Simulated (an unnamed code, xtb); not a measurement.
C3H8AlCl: which of two conformers lies lower

Structure X: `C[CH2][Al]([CH3])[Cl]`, a singlet. Structure Y: `C[CH2][Al]([CH3])[Cl]`, a singlet. Both are isolated molecules in the gas phase, relaxed with PBE-D3(BJ)/def2-SVP.

X (Å):

```yaml
atoms:
  - { symbol: C, position_ang: [0.8680, -0.0159, 0.6372] }
  - { symbol: C, position_ang: [0.4506, -0.9333, -0.5232] }
  - { symbol: C, position_ang: [-1.7884, 2.1161, -0.1680] }
  - { symbol: Al, position_ang: [-0.2311, 1.5958, 0.8991] }
  - { symbol: Cl, position_ang: [0.3455, 2.9051, 2.4855] }
  - { symbol: H, position_ang: [1.9235, 0.3201, 0.5177] }
  - { symbol: H, position_ang: [0.8709, -0.5734, 1.6020] }
  - { symbol: H, position_ang: [0.4802, -0.4071, -1.5005] }
  - { symbol: H, position_ang: [-0.5852, -1.3140, -0.4003] }
  - { symbol: H, position_ang: [1.1103, -1.8222, -0.6168] }
  - { symbol: H, position_ang: [-2.6458, 2.4010, 0.4769] }
  - { symbol: H, position_ang: [-1.5507, 3.0088, -0.7863] }
  - { symbol: H, position_ang: [-2.1203, 1.3110, -0.8552] }
```

Y (Å):

| atom | x (Å) | y (Å) | z (Å) |
| --- | --- | --- | --- |
| C | 0.7205 | -1.4222 | 0.7036 |
| C | -0.2876 | -0.8843 | -0.3221 |
| C | -0.6578 | 0.9417 | -3.2755 |
| Al | 0.4137 | 0.1580 | -1.8361 |
| Cl | 2.5267 | 0.4645 | -1.9186 |
| H | 1.2989 | -0.6040 | 1.1796 |
| H | 0.2267 | -1.9934 | 1.5183 |
| H | 1.4646 | -2.0972 | 0.2333 |
| H | -0.8865 | -1.7158 | -0.7633 |
| H | -1.0525 | -0.2408 | 0.1737 |
| H | -1.7427 | 0.7409 | -3.1617 |
| H | -0.3377 | 0.5475 | -4.2636 |
| H | -0.5153 | 2.0427 | -3.3174 |

Task: Which of the two would you expect CCSD(T)/def2-SVP + ΔMP2/def2-TZVPP electronic energies to favour?

Result: Too close to call at this level: CCSD(T)/def2-SVP + ΔMP2/def2-TZVPP gives E(Y) − E(X) = −0.63 kJ/mol.

Level by level:

| level | geometry | E(Y) − E(X) (kJ/mol) | departure from the last row (kJ/mol) | job, with rough time for the two |
| --- | --- | --- | --- | --- |
| PBE-D3(BJ)/def2-SVP | PBE-D3(BJ)/def2-SVP | −0.81 | −0.19 | optimisation, 41 s |
| HF/def2-SVP | PBE-D3(BJ)/def2-SVP | −0.51 | +0.12 | part of the CCSD(T) run |
| MP2/def2-SVP | PBE-D3(BJ)/def2-SVP | −0.84 | −0.22 | part of the CCSD(T) run |
| CCSD(T)/def2-SVP | PBE-D3(BJ)/def2-SVP | −0.79 | −0.17 | single point |
| CCSD(T)/def2-SVP + ΔMP2/def2-TZVPP | PBE-D3(BJ)/def2-SVP | −0.63 |  | single point, 18 s |

The largest departure from CCSD(T)/def2-SVP + ΔMP2/def2-TZVPP is that of MP2/def2-SVP, 0.22 kJ/mol. Levels run at GFN2-xTB geometries aren't shown. The last row adds to CCSD(T) the change of the MP2 difference between the two basis sets, here +0.17 kJ/mol.

With harmonic frequencies from PBE-D3(BJ)/def2-SVP (ideal gas, rigid rotor, one conformer each, 298.15 K, 1 atm): on the last row, ΔE + ΔZPE = −0.52 kJ/mol. A mode under 50 cm⁻¹ makes harmonic enthalpies and free energies unreliable, so none is given.

The correlated steps freeze 13 core orbitals. Codes used: unnamed code; the last row on 2 threads of Intel(R) Xeon(R) 6975P-C (Granite Rapids) on a shared host.
